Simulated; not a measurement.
C₆H₃FHf (`C#[C][Hf]([F])([C]#C)[C]#C`). Charge 0, multiplicity 1. Hf takes the def2 core potential. Geometry: relaxed with PBE0-D4/def2-TZVP.

```xyz
11

C     1.082    1.763   -2.461
C     0.452    1.065   -1.691
Hf   -0.653   -0.182   -0.300
F    -2.315   -0.646   -1.063
C     0.475   -1.989    0.115
C     1.117   -2.994    0.352
C    -0.991    0.907    1.547
C    -1.167    1.518    2.583
H     1.636    2.377   -3.136
H     1.682   -3.875    0.560
H    -1.320    2.055    3.493
```

Q: What is the dipole moment at r2SCAN/def2-TZVPP? (Best estimate.)

A: the program gave: 1.58 D, with components (1.39, 0.39, 0.64) D in this frame, pointing from negative to positive charge.

Q: And with PBE, B3LYP, ωB97M-V? (Best estimate.)

A: The calculation gave: PBE 1.48 D, B3LYP 1.59 D, ωB97M-V 1.49 D.

Q: Give the Mulliken charges with r2SCAN, PBE, B3LYP in def2-TZVPP. (Best estimate.)

A: the program gave:
| atom | r2SCAN | PBE | B3LYP |
| --- | --- | --- | --- |
| C1 | -0.24 | -0.16 | -0.14 |
| C2 | -0.28 | -0.23 | -0.34 |
| Hf3 | 1.21 | 0.79 | 1.00 |
| F4 | -0.30 | -0.25 | -0.30 |
| C5 | -0.28 | -0.23 | -0.34 |
| C6 | -0.24 | -0.16 | -0.14 |
| C7 | -0.28 | -0.23 | -0.34 |
| C8 | -0.24 | -0.16 | -0.14 |
| H9 | 0.22 | 0.21 | 0.24 |
| H10 | 0.22 | 0.21 | 0.24 |
| H11 | 0.22 | 0.21 | 0.24 |

B3LYP here is the variant with VWN-RPA as its local correlation; programs differ in this.

Wall times of runs on this molecule (11 atoms): PBE0-D4/def2-TZVPP single point, 5.5 s; B97M-V/def2-TZVPP single point, 18 s; wB97M-V/def2-TZVPP single point, 23 s; PBE0-D4/def2-TZVP relaxation, 55 s; PBE0-D4/def2-TZVP vibrational analysis, 6.1 min. They ran on 4 threads of Arm Neoverse V1. The hosts were shared, so the times are rough. The program was a development build.
